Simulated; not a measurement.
Someone proposes this structure and relaxes it. H6O2Si3 (intended: SMILES O1[SiH2]O[SiH2][SiH2]1), unrefined distance-geometry conformer 1.

```xyz
11

O     -1.4797     0.5881    -0.2631
Si    -1.1844    -1.0666    -0.0932
O      0.1505    -1.3166     0.9157
Si     1.3369    -0.1521     0.5447
Si     0.0084     1.3974    -0.4005
H     -1.0880    -1.7760    -1.3754
H     -2.3608    -1.6428     0.6029
H      2.3548    -0.6263    -0.3801
H      1.9001     0.3372     1.8117
H     -0.0594     2.6123     0.4105
H      0.4215     1.6454    -1.7733
```
Charge 0, spin multiplicity 1.

Problem. Does this structure survive relaxation with PBE0/def2-TZVP, restricted, and what comes out?

Solution. After 9 energy evaluations the energy has fallen by 12.1 kcal/mol and the intended bonds are there. The end point (C2v): minimum.

Final geometry:
Bond lengths (Å): O1–Si2 1.648, O1–Si5 1.665, Si2–O3 1.648, Si2–H6 1.480, Si2–H7 1.480, O3–Si4 1.665, Si4–Si5 2.362, Si4–H8 1.487, Si4–H9 1.487, Si5–H10 1.487, Si5–H11 1.487; angles (°): Si2–O1–Si5 122.4, O1–Si2–O3 106.0, O1–Si2–H6 109.9, O1–Si2–H7 109.9, O3–Si2–H6 109.9, O3–Si2–H7 109.9, H6–Si2–H7 111.0, Si2–O3–Si4 122.4, O3–Si4–Si5 94.6, O3–Si4–H8 109.9, O3–Si4–H9 109.9, Si5–Si4–H8 116.6, Si5–Si4–H9 116.5, H8–Si4–H9 108.3, O1–Si5–Si4 94.6, O1–Si5–H10 109.9, O1–Si5–H11 109.9, Si4–Si5–H10 116.5, Si4–Si5–H11 116.5, H10–Si5–H11 108.4.

Bonds are judged by distance (1.2 times the sum of covalent radii, 1.32 for bridging hydrogen, 1.5 where pieces are held stiffly; atoms across a flat four-ring of two O, N, S or halogen bridges, and doubly bridged s-block atoms, are not joined).
